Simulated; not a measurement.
Values are calculated unless marked as measured or tabulated.
Nb3+, configuration [Kr] 4d1 5d1 (not the ground configuration). Code: a radial shooting solver on a logarithmic mesh with Libxc functionals. Model: Dirac Kohn-Sham, LDA (Slater exchange, Perdew-Wang correlation), spin-unpolarised, spherical densities, point nucleus; open shells fill j = l - 1/2 first.

X-ray form factor f0, the Fourier transform of the density (f0(0) = 38):

| sin(theta)/lambda (1/angstrom) | f0 (electrons) |
|---|---|
| 0.05 | 37.310 |
| 0.1 | 35.717 |
| 0.15 | 33.875 |
| 0.2 | 31.940 |
| 0.25 | 29.912 |
| 0.3 | 27.881 |
| 0.4 | 24.247 |
| 0.5 | 21.389 |
| 0.6 | 19.130 |
| 0.8 | 15.482 |
| 1 | 12.413 |
| 1.25 | 9.456 |
| 1.5 | 7.542 |
| 2 | 5.689 |

Run time: the run behind this took 0.15 s (wall time) on one thread (processor not recorded).
